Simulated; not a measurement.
Reactions of `O[SiH2][SiH]([SiH3])S`.

Program: an electronic-structure code. Geometries: PBE0-D4/def2-TZVP. ΔE: electronic, gas phase. CBS: MP2 limit from def2 TZ/QZ plus the TZ coupled-cluster correction, frozen cores. This one scheme is used for every species. For Ge outer-core shells are correlated without core-valence functions, which leaves a few kJ/mol of doubt a bond. Scalar relativity is left out up to krypton. One conformer a species, not always the lowest.

Task: Order these by ΔE at CCSD(T)/CBS, lowest first. (Estimate.)
A. `O[SiH2][SiH]([SiH3])S` + `OC(F)(F)F` → `FC(F)(F)O[SiH3]` + `O[SiH2][SiH2]S`
B. `O[SiH2][SiH]([SiH3])S` + `[F][GeH2][CH2]Cl` → `[F][GeH2][CH2][SiH3]` + `O[SiH2][SiH](S)Cl`
C. `O[SiH2][SiH]([SiH3])S` + `[BH2][AlH][OH]` → `[BH2][AlH][O][SiH3]` + `O[SiH2][SiH2]S`
D. `O[SiH2][SiH]([SiH3])S` + `OPS` → `OP([SiH3])S` + `O[SiH2][SiH2]S`
E. `O[SiH2][SiH]([SiH3])S` + `OCO` → `OCO[SiH2]O` + `[SiH3][SiH2]S`

Result: B (-178.5 kJ/mol), E (-108.8 kJ/mol), C (-99.3 kJ/mol), A (-76.3 kJ/mol), D (-1.2 kJ/mol).

Largest T1 diagnostic: 0.014, for `OP([SiH3])S`.

Wall times of runs on species here (6 to 13 atoms): PBE0-D4/def2-TZVP relaxation (14 runs), 6 to 85 s each; PBE0-D4/def2-TZVP vibrational analysis (8 runs), 42 s to 2.7 min each. They ran on 2 to 4 threads of various AMD EPYC, Arm Neoverse and Intel Xeon processors (where recorded). Some hosts were shared with other jobs. The program was a development build.
